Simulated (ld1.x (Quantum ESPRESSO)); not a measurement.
## BLYP TM dataset for U, scalar-relativistic all-electron reference.

```json
{
 "Element": "uranium",
 "Generator": "ld1.x (Quantum ESPRESSO) 7.5",
 "Type": "norm-conserving Troullier–Martins (Kleinman–Bylander form)",
 "Functional": "BLYP",
 "Relativity": "scalar-relativistic",
 "Frozen core": "[Xe] 4f14 5d10",
 "Valence charge": "14",
 "Reference configuration": "5f3 6s2 6p6 6d1 7s0 7p0 (charge +2)",
 "Partial waves": "6p (bound): rc 2.85 bohr; 6d (bound): rc 3.00 bohr; 5f (bound): rc 1.30 bohr; 6s (bound): rc 1.45 bohr",
 "Local potential": "the s channel",
 "Core correction": "Bessel-smoothed model core, default radius (core density twice the valence density)"
}
```

Calculated quality:

```
Cutoffs needed      : 120 Ry and 140 Ry (the cutoffs (Ry, on a coarse ladder) from which the occupation-weighted sum of valence levels, in a spherical-Bessel basis at the reference potential, stays within 10 and 1 mRy of its value at 400 Ry)
Ghost test          : no extra level below or beside the all-electron valence levels (p, d, f, s tested) (spherical-Bessel basis up to 400 Ry, 20 bohr box)
Configuration tests : 1 of 7 tests not solved or not reliable; not counted: 5f4 6s2 6p6 6d0 7s1 7p0 (solver errors, printed error -11.5 eV)
```

Generation and tests took about 2.6 s on one core of a shared server CPU.
